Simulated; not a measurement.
Species: the curium ion Cm+. Configuration: [Rn] 5f7 7s2 (the NIST ground configuration).

All-electron calculation, Dirac Kohn-Sham, PBE, spin-unpolarised, spherical densities, finite nucleus; open shells fill j = l - 1/2 first; Fermi nuclear charge, rms radius 5.8153 fm. Program: a radial shooting solver on a logarithmic mesh with Libxc functionals.

Energy parts (eV):
| part | energy |
|---|---|
| total | -852786.01 |
| kinetic | 1068330.01 |
| electron-nucleus | -2222202.90 |
| Hartree | 315179.86 |
| exchange-correlation | -14092.97 |

Orbitals (lengths in bohr, moments of r in powers of bohr):
[
 {"orbital": "1s1/2", "occ.": "2", "eigenvalue (eV)": "-128368.8", "<r>": "0.01281", "small-component weight": "1.41e-01"},
 {"orbital": "2s1/2", "occ.": "2", "eigenvalue (eV)": "-24379.42", "<r>": "0.05290", "small-component weight": "3.34e-02"},
 {"orbital": "2p1/2", "occ.": "2", "eigenvalue (eV)": "-23573.81", "<r>": "0.04254", "small-component weight": "3.37e-02"},
 {"orbital": "2p3/2", "occ.": "4", "eigenvalue (eV)": "-18834.79", "<r>": "0.05333", "small-component weight": "2.79e-02"},
 {"orbital": "3s1/2", "occ.": "2", "eigenvalue (eV)": "-6246.070", "<r>": "0.1380", "small-component weight": "1.16e-02"},
 {"orbital": "3p1/2", "occ.": "2", "eigenvalue (eV)": "-5871.843", "<r>": "0.1292", "small-component weight": "1.15e-02"},
 {"orbital": "3p3/2", "occ.": "4", "eigenvalue (eV)": "-4767.764", "<r>": "0.1486", "small-component weight": "9.85e-03"},
 {"orbital": "3d3/2", "occ.": "4", "eigenvalue (eV)": "-4172.545", "<r>": "0.1278", "small-component weight": "9.74e-03"},
 {"orbital": "3d5/2", "occ.": "6", "eigenvalue (eV)": "-3954.064", "<r>": "0.1334", "small-component weight": "9.33e-03"},
 {"orbital": "4s1/2", "occ.": "2", "eigenvalue (eV)": "-1638.532", "<r>": "0.2987", "small-component weight": "4.26e-03"},
 {"orbital": "4p1/2", "occ.": "2", "eigenvalue (eV)": "-1466.251", "<r>": "0.2961", "small-component weight": "4.17e-03"},
 {"orbital": "4p3/2", "occ.": "4", "eigenvalue (eV)": "-1172.236", "<r>": "0.3337", "small-component weight": "3.52e-03"},
 {"orbital": "4d3/2", "occ.": "4", "eigenvalue (eV)": "-897.7141", "<r>": "0.3287", "small-component weight": "3.30e-03"},
 {"orbital": "4d5/2", "occ.": "6", "eigenvalue (eV)": "-844.4303", "<r>": "0.3397", "small-component weight": "3.15e-03"},
 {"orbital": "4f5/2", "occ.": "6", "eigenvalue (eV)": "-482.9950", "<r>": "0.3250", "small-component weight": "2.81e-03"},
 {"orbital": "4f7/2", "occ.": "8", "eigenvalue (eV)": "-468.6094", "<r>": "0.3303", "small-component weight": "2.75e-03"},
 {"orbital": "5s1/2", "occ.": "2", "eigenvalue (eV)": "-378.6088", "<r>": "0.6143", "small-component weight": "1.43e-03"},
 {"orbital": "5p1/2", "occ.": "2", "eigenvalue (eV)": "-309.3056", "<r>": "0.6354", "small-component weight": "1.33e-03"},
 {"orbital": "5p3/2", "occ.": "4", "eigenvalue (eV)": "-236.1687", "<r>": "0.7151", "small-component weight": "1.10e-03"},
 {"orbital": "5d3/2", "occ.": "4", "eigenvalue (eV)": "-134.2238", "<r>": "0.7901", "small-component weight": "8.92e-04"},
 {"orbital": "5d5/2", "occ.": "6", "eigenvalue (eV)": "-123.3052", "<r>": "0.8178", "small-component weight": "8.40e-04"},
 {"orbital": "5f5/2", "occ.": "6", "eigenvalue (eV)": "-14.8644", "<r>": "1.209", "small-component weight": "4.20e-04"},
 {"orbital": "5f7/2", "occ.": "1", "eigenvalue (eV)": "-13.4723", "<r>": "1.247", "small-component weight": "3.99e-04"},
 {"orbital": "6s1/2", "occ.": "2", "eigenvalue (eV)": "-63.1477", "<r>": "1.348", "small-component weight": "3.51e-04"},
 {"orbital": "6p1/2", "occ.": "2", "eigenvalue (eV)": "-42.6017", "<r>": "1.499", "small-component weight": "2.82e-04"},
 {"orbital": "6p3/2", "occ.": "4", "eigenvalue (eV)": "-30.6805", "<r>": "1.746", "small-component weight": "2.07e-04"},
 {"orbital": "7s1/2", "occ.": "2", "eigenvalue (eV)": "-10.4743", "<r>": "3.488", "small-component weight": "5.08e-05"}
]

The highest occupied level is 7s1/2 at -10.474 eV. For comparison, the ionisation energy in NIST's Atomic Spectra Database is 12.4 eV (semi-empirical). In exact Kohn-Sham theory the highest level is minus the ionisation energy, but local and semilocal functionals leave it too shallow, through self-interaction and a potential that decays too fast; potentials with the right tail come closer. The density falls to 0.001 e/bohr^3 at r = 4.81 bohr. Summed over all electrons, <r^2> = 78.55 bohr^2, which gives a Langevin (diamagnetic) susceptibility term of -62.2 x 10^-6 cm^3/mol. The electron density at the nucleus is 8.671e+06 e/bohr^3.

Beside tabulated values, note that spin-unpolarised runs miss the spin-polarisation part of the exchange energy of open shells.

Time and hardware: the calculation behind this took 0.2 s on one thread (processor not recorded).
